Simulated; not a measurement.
The gradient vanishes at this geometry of [W(O)2F]+.

```xyz
4

W      0.1681     0.4516     0.2362
O      1.4144    -0.4042    -0.5196
O     -0.4660    -0.6715     1.3287
F     -1.1163     0.6241    -1.0454
```
Charge +1, spin multiplicity 1.

**Question.** A frequency calculation with PBE/def2-TZVP with def2 ECPs, restricted follows. What does it show?

**Answer.** Minimum. Harmonic wavenumbers (cm⁻¹): 254, 266, 384, 743, 1006, 1050. Spin–orbit coupling is left out, which matters for heavy atoms.
